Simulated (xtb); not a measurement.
xtb input:

```bash
xtb mol.xyz --gfn 1 --sp --chrg 0 --uhf 0
```
mol.xyz:
```
4

Au    -0.00000000    -0.00000000    -0.02298669
Cl     0.00000000     0.00000000     2.22759416
O     -0.00000000    -0.00000000    -3.05909148
C     -0.00000000    -0.00000000    -1.93007001
```

Q: Predict the final energy.

A: -14.98861 Eh (GFN1-xTB).
